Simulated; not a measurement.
Reactions of `B[Se][SiH2]Cl`.

Computed with an electronic-structure code on PBE0-D4/def2-TZVP structures; ΔE is electronic, products minus reactants. CCSD(T)/CBS is the MP2 limit (def2-TZVPP, def2-QZVPP) plus CCSD(T) − MP2 in def2-TZVPP, frozen cores. This one scheme is used for every species. Functionals use def2-TZVPP. B3LYP here is the variant with VWN-RPA as its local correlation; programs differ in this. For Ge, Se outer-core shells are correlated without core-valence functions, which leaves a few kJ/mol of doubt a bond. Scalar relativity is left out up to krypton. One conformer a species, not always the lowest.

```json
{"reaction": "`B[Se][SiH2]Cl` + `CO[SiH2]N` → `CO[SiH2]N[SiH2]Cl` + `B[SeH]`", "CCSD(T)/CBS(def2) (kcal/mol)": "-3.7"}
{"reaction": "`B[Se][SiH2]Cl` + `B[SiH2]O` → `BO[SiH2]B` + `Cl[SiH2][SeH]`", "CCSD(T)/CBS(def2) (kcal/mol)": "?"}
{"reaction": "`B[Se][SiH2]Cl` + `[CH3][AlH][O][SiH2]C` → `[BH2][AlH][O][SiH2]C` + `C[Se][SiH2]Cl`", "CCSD(T)/CBS(def2) (kcal/mol)": "?"}
{"reaction": "`B[Se][SiH2]Cl` + `C[SiH2]N` → `B[SeH]` + `N[SiH2]C[SiH2]Cl`", "CCSD(T)/CBS(def2) (kcal/mol)": "10.7"}
{"reaction": "`B[Se][SiH2]Cl` + CH₃OH → `CO[SiH2]Cl` + `B[SeH]`", "CCSD(T)/CBS(def2) (kcal/mol)": "-11.4"}
{"reaction": "`B[Se][SiH2]Cl` + `[F][GeH3]` → `[F][GeH2][SiH2]Cl` + `B[SeH]`", "CCSD(T)/CBS(def2) (kcal/mol)": "12.5"}
```

Task: Fill in the missing values. (Estimate.)

Result: Computed: `B[Se][SiH2]Cl` + `B[SiH2]O` → `BO[SiH2]B` + `Cl[SiH2][SeH]`: -11.5 kcal/mol; `B[Se][SiH2]Cl` + `[CH3][AlH][O][SiH2]C` → `[BH2][AlH][O][SiH2]C` + `C[Se][SiH2]Cl`: +40.4 kcal/mol.

Largest T1 diagnostic: 0.013, for `BO[SiH2]B`.

Wall-clock times of runs on species here (5 to 14 atoms): PBE0-D4/def2-TZVPP single point (16 runs), 1.2 to 6 s each on 2 to 4 threads, plus one NVIDIA H100 GPU for one of the runs; CCSD(T)/def2-QZVPP single point (3 runs), 20 s to 3.2 min each on 2 threads, plus one NVIDIA H100 GPU for one of the runs. They ran on various AMD EPYC, Arm Neoverse and Intel Xeon processors (where recorded). Some hosts and some GPUs were shared with other jobs. The program was a development build.
